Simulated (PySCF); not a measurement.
**M06 on No⁹⁷⁺ (nobelium, charge +97)**

Configuration: [He] 2s2 2p1, 2P determinant. Calculation: PySCF 2.14, in an uncontracted even-tempered set (17 s from 93 bohr⁻², ratio 2.2; 10 p from 120 bohr⁻², ratio 2.2; 5 d from 440 bohr⁻², ratio 2.4; 5 f from 660 bohr⁻², ratio 2.4; 4 g from 990 bohr⁻², ratio 2.4); the non-relativistic Hamiltonian (point nucleus).

```
Total energy                                                  : -14068.48 hartree
One-electron energy                                           : -14303.76 hartree
Hartree (Coulomb) energy                                      : 331.93 hartree
Exchange-correlation energy                                   : -96.65 hartree
Kinetic energy                                                : 14068.12975 hartree
⟨S²⟩                                                          : 0.7500
⟨L²⟩                                                          : 2.000
Sum of ⟨r⟩                                                    : 0.1995 bohr
Sum of ⟨r²⟩                                                   : 0.01198 bohr²
Traceless quadrupole moment −½Σ⟨3z² − r²⟩ along its main axis : -0.00121 e·bohr²
Density at the nucleus (Gaussians lack the cusp)              : 743000 bohr⁻³
Spin density at the nucleus                                   : -19.5 bohr⁻³
```

| shell | electrons | mean orbital energy (hartree) | rms radius, mean of both spins (bohr) |
| --- | --- | --- | --- |
| 1s α | 1 | -5056.78832 | 0.0171 |
| 1s β | 1 | -5055.62112 | 0.0171 |
| 2s α | 1 | -1226.64198 | 0.0647 |
| 2s β | 1 | -1224.82850 | 0.0647 |
| 2p α | 1 | -1217.46128 | 0.0550 |

A non-relativistic calculation at this Z misses sizeable relativistic shifts. Spin-orbit coupling, absent here, splits the open shell strongly.
